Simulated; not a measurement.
Reactions of C₇H₈ClGa (`[CH3][Ga]([Cl])[c]1ccccc1`).

Isolated molecules relaxed with PBE0-D4/def2-TZVP; ΔE leaves out vibrations. CCSD(T)/CBS adds triple-zeta CCSD(T) − MP2 to the extrapolated MP2 energy (def2 sets, frozen cores). This one scheme is used for every species. DFT in def2-TZVPP. For Ga, Ge outer-core shells are correlated without core-valence functions, which leaves a few kJ/mol of doubt a bond. Scalar relativity is left out up to krypton. One conformer a species, not always the lowest.

```
                                                                               reaction  r2SCAN-D4 (kJ/mol)  CCSD(T)/CBS(def2) (kJ/mol)
   `[CH3][Ga]([Cl])[c]1ccccc1` + `Sc1ccccc1` → `c1ccc(Sc2ccccc2)cc1` + `[CH3][GaH][Cl]`                  32                          42
              `[CH3][Ga]([Cl])[c]1ccccc1` + `CC` → `C[CH2][Ga]([CH3])[Cl]` + `c1ccccc1`                  18                          19
           `[CH3][Ga]([Cl])[c]1ccccc1` + `CC(C)C` → `CC(C)Cc1ccccc1` + `[CH3][GaH][Cl]`                  32                          38
`[CH3][Ga]([Cl])[c]1ccccc1` + `C[O][GeH3]` → `C[O][Ga]([CH3])[Cl]` + `[GeH3][c]1ccccc1`                 -18                         -16
                `[CH3][Ga]([Cl])[c]1ccccc1` + NH₃ → `[CH3][Ga]([NH2])[Cl]` + `c1ccccc1`                 -46                         -41
```

Largest T1 diagnostic: 0.013, for `C[O][Ga]([CH3])[Cl]`.

Wall-clock times of runs on species here: PBE0-D4/def2-TZVP vibrational analysis (10 runs), 7.5 s to 3.5 min each. They ran on 2 to 4 threads of various AMD EPYC, Arm Neoverse and Intel Xeon processors (where recorded), plus one NVIDIA H100 GPU for 3 of the runs. Some shared hosts and GPUs; development build.
